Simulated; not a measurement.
C2H6F3GaO⁺, that is Ga(OMe2)F3 with one electron fewer. Charge 1, multiplicity 2. Geometry PBE-D4/def2-SVP, that of the neutral singlet.

Cartesian coordinates in Å:
```
Ga 1.472 0.617 -0.920
O -0.232 -0.215 -0.176
C -1.342 0.671 0.053
C -0.073 -1.286 0.771
H -1.311 1.408 -0.770
H -1.239 1.181 1.034
H -2.287 0.091 0.017
H 0.099 -0.883 1.792
H -0.980 -1.926 0.757
H 0.808 -1.860 0.429
F 2.324 -0.890 -1.289
F 2.042 1.507 0.499
F 0.720 1.584 -2.197
```

At PBE-D4/def2-TZVP, revPBE-D4/def2-TZVP an occupied level of the charge 1 doublet lies above an empty one (by up to 0.05 eV), so this SCF solution is probably not the lowest. At PBE-D4/def2-TZVP, revPBE-D4/def2-TZVP the gap within one spin of the charge 1 doublet nearly closes, so an electron or hole may be smeared out by delocalisation error.

Q: Estimate the α-spin orbital energies around the gap (eV) with PBE-D4/def2-TZVP, revPBE-D4/def2-TZVP, PBE0-D4/def2-TZVP.

A: 
| orbital | PBE-D4/def2-TZVP | revPBE-D4/def2-TZVP | PBE0-D4/def2-TZVP |
| --- | --- | --- | --- |
| HOMO−5 | -14.71 | -14.64 | -16.60 |
| HOMO−4 | -14.42 | -14.36 | -15.88 |
| HOMO−3 | -14.38 | -14.31 | -15.60 |
| HOMO−2 | -14.34 | -14.27 | -15.37 |
| HOMO−1 | -14.25 | -14.19 | -15.34 |
| HOMO | -14.17 | -14.09 | -15.23 |
| LUMO | -7.28 | -7.11 | -6.18 |
| LUMO+1 | -5.61 | -5.45 | -4.61 |
| LUMO+2 | -4.60 | -4.52 | -4.18 |
| LUMO+3 | -4.05 | -3.97 | -3.55 |
| LUMO+4 | -3.62 | -3.50 | -2.98 |
| LUMO+5 | -3.52 | -3.36 | -2.82 |
| β HOMO | -13.94 | -13.86 | -15.17 |
| β LUMO | -13.99 | -13.91 | -13.93 |

Wall time of the runs with 13 atoms in the input: PBE-D4/def2-TZVP single point, 16 s; revPBE-D4/def2-TZVP single point, 17 s; PBE0-D4/def2-TZVP single point, 38 s. They ran on 4 threads of Arm Neoverse V2. Launch command: `dft run in.yaml --threads 4 --pin off --events-out ev --progress --plain --max-ram 4787MiB`. This isn't a like-for-like benchmark. The hosts were shared, and the program was a development build.
